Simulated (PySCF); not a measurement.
Al(Me)(OH)2(PH3) (CH8AlO2P), SMILES P.[CH3][Al]([OH])[OH] (of its parts, which are bonded in the computed structure), neutral, multiplicity 1.

The structure is a stationary point at r2SCAN-D4/def2-SVP. The structure was generated by enumeration; whether it is a known compound was not checked. Other conformers were not sampled.

The numbers are results of r2SCAN/def2-TZVP (PySCF), not measurements.

Computed frontier levels, gap, dipole moment and polarisability:
```
Quantity                                                                                                       Result
---------------------------------------------------------------------------------------------  ----------------------
highest occupied level                                                                                       -6.42 eV
lowest empty level                                                                                           -0.63 eV
orbital gap                                                                                                   5.79 eV
dipole moment                                                                                                  2.83 D
quadrupole, principal values (traceless, Buckingham form, about the centre of nuclear charge)  -7.74, -0.14, 7.89 D·Å
mean static polarisability                                                                      72.5 bohr³ (10.75 Å³)
polarisability, principal values                                                               65.1, 70.4, 82.1 bohr³
```
